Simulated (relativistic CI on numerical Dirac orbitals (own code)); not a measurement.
**Line list: Electric-dipole lines, Fr26+**

These numbers are calculated, not measured: Dirac-Coulomb-Breit CI, orbitals from a KLI potential per configuration, model QED (radiative potential, 1s self-energy scaled to tabulated hydrogen-like ionisation energies), unscaled Slater integrals (own radial code, finite nucleus).

Configuration list (outside the closed core [Kr]): 4d¹⁰4f¹⁴5s, 4d¹⁰4f¹⁴5p, 4d¹⁰4f¹³5s², 4d¹⁰4f¹⁴5d, 4d¹⁰4f¹³5s5p, 4d¹⁰4f¹⁴5f, 4d¹⁰4f¹⁴5g, 4d¹⁰4f¹³5s5d, 4d¹⁰4f¹⁴6s, 4d¹⁰4f¹⁴6p, 4d⁹4f¹⁴5s², 4d¹⁰4f¹³5s5f, 4d¹⁰4f¹³5s6s, 4d¹⁰4f¹⁴6d, 4d¹⁰4f¹³5s6p, 4d⁹4f¹⁴5s5p, 4d¹⁰4f¹⁴6f, 4d¹⁰4f¹⁴7s, 4d¹⁰4f¹³5s5g. Double excitations out of closed p, d and f shells are left out; levels of such configurations are missing from the list, as are those of other unlisted configurations, and high levels can miss mixing partners.

```tsv
λ vac (nm)	Lower	Upper	A (s⁻¹)	log gf	S velocity/length
2.3562	4d¹⁰4f¹⁴5s ²S1/2 [1]	4d¹⁰4f¹³5s5g ²P°3/2 [237]	3.24e+13	1.03	0.90
2.3570	4d¹⁰4f¹⁴5s ²S1/2 [1]	4d¹⁰4f¹³5s5g ²P°1/2 [236]	3.21e+13	0.73	0.90
3.5971	4d¹⁰4f¹³5s² ²F°5/2 [4]	4d⁹4f¹⁴5s² ²D3/2 [138]	3.72e+12	0.46	0.90
3.8756	4d¹⁰4f¹³5s5p ⁴D7/2 [6]	4d⁹4f¹⁴5s5p ⁴P°5/2 [144]	2.82e+12	0.58	0.85
3.8765	4d¹⁰4f¹³5s5p ⁴G9/2 [8]	4d⁹4f¹⁴5s5p ⁴F°7/2 [149]	2.51e+12	0.66	0.85
3.8773	4d¹⁰4f¹³5s5p ⁴G11/2 [14]	4d⁹4f¹⁴5s5p ⁴F°9/2 [206]	2.26e+12	0.71	0.88
8.4400	4d¹⁰4f¹³5s5p ⁴D7/2 [6]	4d¹⁰4f¹³5s5d ⁴F°7/2 [35]	3.63e+11	0.49	0.95
8.4868	4d¹⁰4f¹³5s5p ⁴D7/2 [6]	4d¹⁰4f¹³5s5d ²H°9/2 [33]	2.91e+11	0.50	0.93
8.6921	4d¹⁰4f¹³5s5p ²G7/2 [12]	4d¹⁰4f¹³5s5d ²H°9/2 [45]	4.56e+11	0.71	0.96
8.6946	4d¹⁰4f¹³5s5p ⁴G9/2 [8]	4d¹⁰4f¹³5s5d ⁴H°11/2 [36]	5.07e+11	0.84	0.96
8.8305	4d¹⁰4f¹⁴5p ²P°1/2 [2]	4d¹⁰4f¹⁴5d ²D3/2 [20]	4.99e+11	0.37	0.99
10.384	4d¹⁰4f¹³5s5d ⁴H°11/2 [36]	4d¹⁰4f¹³5s5f ⁴I13/2 [79]	4.51e+11	1.01	0.99
10.920	4d¹⁰4f¹³5s5d ⁴H°13/2 [43]	4d¹⁰4f¹³5s5f ⁴I15/2 [83]	4.40e+11	1.10	0.98
10.930	4d¹⁰4f¹³5s² ²F°7/2 [3]	4d¹⁰4f¹³5s5p ²F7/2 [27]	3.87e+11	0.74	0.84
10.933	4d¹⁰4f¹³5s² ²F°5/2 [4]	4d¹⁰4f¹³5s5p ²F5/2 [31]	3.90e+11	0.62	0.84
11.117	4d¹⁰4f¹³5s² ²F°5/2 [4]	4d¹⁰4f¹³5s5p ²G7/2 [30]	3.57e+11	0.72	0.92
11.130	4d¹⁰4f¹³5s² ²F°7/2 [3]	4d¹⁰4f¹³5s5p ²G9/2 [26]	3.48e+11	0.81	0.93
11.207	4d¹⁰4f¹³5s² ²F°7/2 [3]	4d¹⁰4f¹³5s5p ²D5/2 [25]	2.70e+11	0.48	0.77
11.836	4d¹⁰4f¹³5s5p ⁴G11/2 [14]	4d¹⁰4f¹³5s5d ⁴H°13/2 [43]	2.84e+11	0.92	0.92
12.314	4d¹⁰4f¹⁴5p ²P°3/2 [5]	4d¹⁰4f¹⁴5d ²D5/2 [28]	2.43e+11	0.52	0.98
```

Terms are leading LS components. Brackets give the number of a level in order of energy, since labels repeat. The list gives strong lines, with weight on those to low levels. Levels whose partners in the same complex of configurations lie outside the list can be far off, and so can their lines. Rates are taken at the computed energies, electric ones in the length gauge. A velocity-to-length ratio far from 1 marks an uncertain rate.

At this charge transitions that keep the count of f electrons are usually good to a few per cent. Levels that differ in their count of f electrons can be misplaced by several ten thousand cm⁻¹, since the correlation energy of f electrons is missing or only estimated; rates across such gaps can be off by orders of magnitude.

LS names give the leading component of a level, which can be under half, so a name can repeat, a term be missing and a line seem to break the LS rules.

Time and hardware: the run behind this took 1.1 s (wall time) on one thread of Intel Xeon 6975P-C (Granite Rapids). The host was shared with other jobs.
